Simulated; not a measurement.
`[CH3][SnH]([AlH2])[SiH3]` + H₂ → `[CH3][SnH2][AlH2]` + SiH₄  (hydrogenolysis of the Sn–Si bond)

Isolated molecules relaxed with PBE0-D4/def2-TZVP; ΔE leaves out vibrations. CCSD(T)/CBS is the MP2 limit (def2-TZVPP, def2-QZVPP) plus CCSD(T) − MP2 in def2-TZVPP, frozen cores. This one scheme is used for every species. Functionals use def2-TZVPP. Elements past krypton have def2 core potentials. For Sn outer-core shells are correlated without core-valence functions, which leaves a few kJ/mol of doubt a bond.

| level | ΔE (kcal/mol) |
| --- | --- |
| r2SCAN-D4 | 3.9 |
| CCSD(T)/def2-SVP | -0.2 |
| SCS-MP2/def2-TZVPP | 1.5 |
| CCSD/CBS(def2) | 2.4 |

Q: What does CCSD(T)/CBS give? (Best estimate.)

A: Computed: +3.7 kcal/mol. The listed levels differ from it by 0.2, -3.9, -2.2, -1.3 kcal/mol.

Largest T1 diagnostic among the species: 0.012.

In def2-TZVPP, CCSD(T) changes the Hartree–Fock value by +6.9 kcal/mol (the triples alone add +1.3 kcal/mol) and MP2 changes it by +8.7 kcal/mol. From BLYP to BHLYP (50 % exact exchange), in def2-TZVPP and without D4, ΔE moves by −2.1 kcal/mol. The D4 term adds +2.6 kcal/mol with B3LYP and +1.5 kcal/mol with PBE0; it sums over pairs of atoms, weighted by their polarisabilities, and B3LYP, whose exchange is more repulsive, gets the larger term.

B3LYP here is the variant with VWN-RPA as its local correlation; programs differ in this.

CCSD(T)/CBS has its own doubt, a few kJ/mol and more with outer-core shells, so smaller differences from it don't rank the levels.

Wall-clock times of runs on species here (2 to 13 atoms): PBE0-D4/def2-TZVPP single point (4 runs), 0.05 to 4.5 s each; CCSD(T)/def2-SVP single point (4 runs), 0.1 to 9 s each; PBE0-D4/def2-TZVP relaxation (4 runs), 0.15 s to 2.5 min each; PBE0-D4/def2-TZVP vibrational analysis (4 runs), 0.15 s to 3.9 min each. They ran on 2 to 4 threads of Arm Neoverse V1 or Intel Xeon Platinum 8488C (where recorded). Some hosts were shared with other jobs. The program was a development build.
